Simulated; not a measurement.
A nudged elastic band was laid between two geometries of BCl2H5OSi (10 atoms, charge 0, multiplicity 1).

Level of theory: RKS PBE-D4/def2-SVP.

* movable images: 7
* climbing image: yes
* spring: 5.0 eV/Å²
* optimiser: quadratic models (default)
* start path: through a guess of the saddle point
* force threshold: 0.03 eV/Å
* iteration limit: 60
* end points: relaxed

Image 0:

```xyz
10
Properties=species:S:1:pos:R:3
B 0.095 -0.087 0.162
H 0.677 0.504 1.048
Cl 1.198 -0.668 -1.205
Cl -1.446 0.734 -0.407
O -0.404 -1.495 0.792
Si -0.515 -2.949 -0.229
H 0.824 -3.595 -0.279
H -1.459 -3.756 0.617
H -1.135 -2.641 -1.549
H -1.189 -1.328 1.356
```

Image 8:

```xyz
10
Properties=species:S:1:pos:R:3
B 0.226 -0.433 -0.726
H -0.730 -0.204 2.196
Cl 1.570 0.701 -0.843
Cl -1.442 0.185 -0.849
O 0.466 -1.746 -0.552
Si -0.630 -3.051 -0.396
H 0.229 -4.261 -0.202
H -1.511 -2.830 0.796
H -1.443 -3.173 -1.650
H -0.091 -0.469 2.533
```

(1) Which bonds break or form, and what moves?

(2) Give the energies along the band, and the barrier.

(3) What is the geometry of the highest image?

The band took 27 iterations and roughly 12 core-minutes.

Results:

(1) Bonds broken: B1–H2, O5–H10. Bonds formed: H2–H10. BCl2H5OSi becomes BCl2H3OSi + H2.

(2) The run converged. The highest image is number 4 of 0 to 8, 90.7 kJ/mol above the first end and 159.7 kJ/mol above the last; the last end lies 69.0 kJ/mol below the first. The profile has 2 maxima (images 2, 4) with wells between them (image 3): this band takes more than one step, which may be the mechanism or a detour left from its start path. A vibrational analysis at the climbing image gives one clearly imaginary mode, 1255i cm⁻¹: a first-order saddle point. The orbitals stay closed-shell, which can raise the energy where a bond breaks towards radicals; this wasn't checked here.

```tsv
image	path coordinate (Å)	energy (kJ/mol)	B1–H2 (Å)	O5–H10 (Å)	H2–H10 (Å)
0	0.00	0.0	1.21	0.98	2.63
1	1.21	6.3	1.22	0.98	2.41
2	2.43	6.5	1.22	0.98	2.29
3	3.64	4.6	1.22	0.98	2.42
4	4.86	90.7	1.37	1.25	1.07
5	5.64	-24.0	2.05	1.98	0.78
6	6.42	-62.5	2.70	2.61	0.77
7	7.21	-68.1	3.08	3.08	0.77
8	7.99	-69.0	3.08	3.39	0.77
```

(3) 
```xyz
10
Properties=species:S:1:pos:R:3
B -0.035 -0.203 0.044
H 0.107 0.096 1.370
Cl 1.234 0.670 -0.873
Cl -1.761 0.105 -0.417
O 0.275 -1.696 0.265
Si -0.682 -3.042 -0.243
H 0.125 -4.240 0.151
H -2.003 -3.046 0.465
H -0.848 -2.966 -1.728
H 0.233 -0.959 1.272
```

Run time: 6.4 min on 2 threads of Arm Neoverse V1 (shared host), peak memory 0.15 GiB.
